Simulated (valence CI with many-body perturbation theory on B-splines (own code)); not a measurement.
# Lr90+ in brief

Level of theory: valence CI with perturbative core correlation (CI+MBPT): three valence electrons over a frozen Dirac-Fock core [Ne], a basis of 11 s, 11 p, 10 d, 8 f, 5 g, 2 h functions for each j, with the one-electron correlation potential Σ1, the two-electron term Σ2, the three-electron term Σ3, Breit, model QED; selected CI, second order for the rest, scaled by the run's own slope (own B-spline code, finite nucleus).

The last digits are not significant, and no measured levels were compared; by estimate large intervals hold to a few tenths of a per cent, small ones and those within an open d or f shell to about a per cent.

Levels are named by their leading jj configuration (3d3/2^4 stands for four electrons in 3d with j = 3/2), which in mixed levels can hold well under half, so a name can repeat and another be missing.

Rates and lifetimes use the calculated energies. Strong lines usually hold to 10 to 20 %, long lifetimes can be off by a factor of two.

(1) What is the ground level?

(2) Where does the other parity begin?

(3) What is the ionisation energy?

(4) Among levels below 8353.1 eV, which E1 lines absorb most strongly from the ground level?

(5) Name the longest-lived excited levels whose lifetime is computed, and their main decay.

(6) How well does LS coupling describe the low levels?

## Answers

(1) (3s^2 3p1/2) J=1/2, composition 100 % 3s2 3p 2P°, g = 0.623.

(2) At (3s 3p1/2^2) J=1/2, 295.2 eV.

(3) 15576 eV; NIST lists 15600 ± 300 eV (theoretical).

(4) to (3s^2 3d3/2) J=3/2 at 0.5464 nm, f = 0.951; to (3s 3p1/2 3p3/2) J=1/2 at 0.5585 nm, f = 0.342; to (3s^2 4d3/2) J=3/2 at 0.1522 nm, f = 0.204.

(5) (3s 3p3/2 3d5/2) J=9/2 at 4737.6 eV lives 30.6 ps, mostly by M1 to (3s 3p1/2 3d5/2) J=7/2; (3s 3p1/2 3p3/2) J=5/2 at 2173.4 eV lives 24.0 ps, mostly by E1 to (3s^2 3p3/2) J=3/2.

(6) Among the lowest 20 levels the leading LS term, summed over configurations, holds 60 % on average. For single configurations the figures are 56 % in LS and 92 % in jj coupling. Terms mix most in the J = 5/2 level at 3218.0 eV, where the leading one holds 37 %.

Cost: the run behind this took 69 s on one thread of Arm Neoverse V1. The host was shared, so the time is rough.
